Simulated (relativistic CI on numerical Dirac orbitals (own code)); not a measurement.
**Pu⁸⁹⁺: computed level list**

Computed by Dirac-Coulomb-Breit CI, separate exchange-only KLI orbitals for each configuration, QED by a radiative potential, unscaled Slater integrals (own radial code, finite nucleus).

Configurations in the expansion (outside the closed core 1s2): 2s²2p, 2s2p², 2p³, 2s²3s, 2s²3p, 2p²3s, 2s²3d, 2p²3p, 2p²3d, 2s2p3s, 2s2p3p, 2s2p3d, 2s²4s, 2s²4p, 2s²4d, 2s²4f. Levels of other configurations are missing.

| No. | Configuration | Term | J | E (10³ cm⁻¹) | % | Next component (%) |
| --- | --- | --- | --- | --- | --- | --- |
| 41 | 2p²(1S)3p | ²P° | 3/2 | 171943 | 30 | 16 ⁴D° |
| 42 | 2p²(1S)3d | ²D | 3/2 | 172325 | 43 | 31 ⁴F |
| 43 | 2p²(1S)3d | ²D | 5/2 | 175033 | 37 | 17 ⁴D |
| 44 | 2s2p3s | ⁴P° | 5/2 | 192878 | 100 |  |
| 45 | 2s2p3s | ²P° | 3/2 | 193213 | 74 | 26 ⁴P° |
| 46 | 2s2p3s | ²P° | 1/2 | 194004 | 89 | 11 ⁴P° |
| 47 | 2s2p3p | ²D | 5/2 | 194055 | 44 | 38 ⁴D |
| 48 | 2s2p3p | ⁴P | 3/2 | 194070 | 45 | 27 ⁴S |
| 49 | 2s2p3s | ²P° | 3/2 | 194109 | 82 | 17 ⁴P° |
| 50 | 2s2p3p | ²P | 1/2 | 195071 | 46 | 29 ²S |
| 51 | 2s2p3p | ²D | 3/2 | 195081 | 61 | 20 ²P |
| 52 | 2p²(3P)3s | ⁴P | 3/2 | 196424 | 88 | 10 ²P |
| 53 | 2p²(3P)3s | ²P | 1/2 | 196547 | 66 | 33 ⁴P |
| 54 | 2p²(1D)3s | ²D | 5/2 | 196559 | 66 | 34 ⁴P |
| 55 | 2p²(1D)3s | ²D | 3/2 | 196658 | 64 | 35 ²P |
| 56 | 2p²(3P)3p | ⁴P° | 1/2 | 197184 | 49 | 28 ⁴D° |
| 57 | 2p²(3P)3p | ⁴D° | 3/2 | 197226 | 53 | 23 ²D° |
| 58 | 2p²(1D)3p | ²F° | 5/2 | 197311 | 51 | 30 ²D° |
| 59 | 2p²(1D)3p | ²P° | 3/2 | 197962 | 43 | 25 ²D° |
| 60 | 2s2p3p | ⁴D | 7/2 | 204657 | 100 |  |
| 61 | 2s2p3p | ²P | 3/2 | 204789 | 55 | 32 ⁴S |
| 62 | 2s2p3p | ⁴P | 5/2 | 205003 | 53 | 43 ²D |
| 63 | 2s2p3p | ²S | 1/2 | 205064 | 47 | 41 ²P |
| 64 | 2s2p3d | ⁴D° | 5/2 | 205411 | 43 | 23 ²D° |
| 65 | 2s2p3d | ⁴D° | 3/2 | 205485 | 43 | 39 ⁴P° |
| 66 | 2s2p3d | ²F° | 7/2 | 205494 | 47 | 43 ⁴F° |
| 67 | 2s2p3d | ⁴P° | 1/2 | 205565 | 81 | 16 ⁴D° |
| 68 | 2s2p3p | ²D | 5/2 | 205780 | 70 | 17 ⁴D |
| 69 | 2s2p3p | ²S | 1/2 | 205989 | 51 | 21 ²P |
| 70 | 2s2p3p | ²P | 3/2 | 206000 | 57 | 29 ²D |
| 71 | 2s2p3d | ²D° | 3/2 | 206458 | 62 | 13 ⁴F° |
| 72 | 2s²4s | ²S | 1/2 | 206485 | 87 | 8 2s2p3p ²S |
| 73 | 2s2p3d | ²F° | 5/2 | 206486 | 68 | 16 ⁴F° |
| 74 | 2s2p3d | ²P° | 1/2 | 206551 | 60 | 19 ⁴D° |
| 75 | 2s²4p | ²P° | 1/2 | 206907 | 83 | 12 2s2p3d ²P° |
| 76 | 2s2p3d | ⁴F° | 9/2 | 207821 | 100 |  |
| 77 | 2p²(3P)3p | ⁴D° | 5/2 | 208043 | 31 | 20 2s2p3d ²D° |
| 78 | 2s2p3d | ⁴D° | 7/2 | 208087 | 30 | 26 ²F° |
| 79 | 2p²(3P)3p | ²D° | 3/2 | 208092 | 36 | 17 ²P° |
| 80 | 2p²(3P)3p | ²P° | 1/2 | 208106 | 35 | 28 ⁴P° |
| 81 | 2s2p3d | ²D° | 5/2 | 208124 | 21 | 21 2p²3p ⁴P° |
| 82 | 2p²(1D)3p | ²F° | 7/2 | 208244 | 40 | 26 2s2p3d ⁴D° |
| 83 | 2s2p3d | ²D° | 3/2 | 208325 | 25 | 23 ²P° |
| 84 | 2s2p3d | ²P° | 1/2 | 208467 | 73 | 8 ⁴D° |
| 85 | 2p²(3P)3p | ⁴S° | 3/2 | 208479 | 34 | 28 ²D° |

Energies count from the lowest computed level; ° marks odd parity. Percentages are summed over parent terms; the parents shown are those of the largest component, closed shells are left out there.

The mean weight of the leading LS term, summed over parents, in these 45 levels is 57 %, and that of the leading jj configuration (from the same eigenvectors) 92 %, so the LS labels are nominal.

At this charge energies of transitions that change n are usually good to better than 1 %, and those within a shell (Δn = 0) to a few per cent.

LS names give the leading component of a level, which can be under half, so a name can repeat, a term be missing and a line seem to break the LS rules.

Cost: the run behind this took 0.41 s of wall time on one thread (processor not recorded).
